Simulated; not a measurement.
Input (B97M-V/def2-TZVPD):

Input:
```yaml
crystal:
  periodic: [false, false, false]
  atoms:
    - {symbol: Sc, position_ang: [0.37429855, -0.23741291, 0.33589731]}
    - {symbol: Cl, position_ang: [1.28332585, 0.51471529, -1.63496339]}
    - {symbol: Cl, position_ang: [-1.74569464, -0.22144053, 1.22003142]}
basis:
  gaussian:
    orbitals: def2-TZVPD
hamiltonian:
  xc: {name: B97M-V}
magnetization: {spin_polarized: true, initial_magnetization: 1}
output: {forces: true}
```

End of the output:

```
integrals: 0.09 GiB planned
1031 factors; their error is unknown
mean field: 0.80 GiB planned
mean field evaluation 1: about -45735.5874 eV, gradient 2.1e1 eV
mean field evaluation 2: about -45733.0860 eV, gradient 3.0e1 eV
mean field evaluation 4: about -45737.8542 eV, gradient 1.7e0 eV
mean field evaluation 8: about -45737.8986 eV, gradient 2.4e-1 eV
mean field evaluation 16: about -45737.8912 eV, gradient 1.2e-3 eV
mean field evaluation 32: about -45737.6790 eV, gradient 3.7e-3 eV
mean field evaluation 64: about -45737.7970 eV, gradient 7.9e-1 eV
mean field -45737.89124518 eV, -1680.8365010042 hartree, gradient 7.3e-6 eV, S^2 0.753345; 8 other end points of the search recorded, 0 dependent functions left out
the calculation of the forces begins
reference -45737.89133410 eV, -1680.8365042720 hartree; 28, 27 occupied and 112, 113 virtual orbitals, 1031 factors
Total energy: -45737.89133410 eV, -1680.8365042720 hartree
Atom 0 at     0.374299    -0.237413     0.335897 Å, force     0.017606    -0.011167     0.015800 eV/Å
Atom 1 at     1.283326     0.514715    -1.634963 Å, force    -0.039653    -0.001914     0.021177 eV/Å
Atom 2 at    -1.745695    -0.221441     1.220031 Å, force     0.022047     0.013081    -0.036977 eV/Å
Dipole moment:     0.517644    -0.328335     0.464536 e Å
```

The spin state was set by rule; other spins were not relaxed.
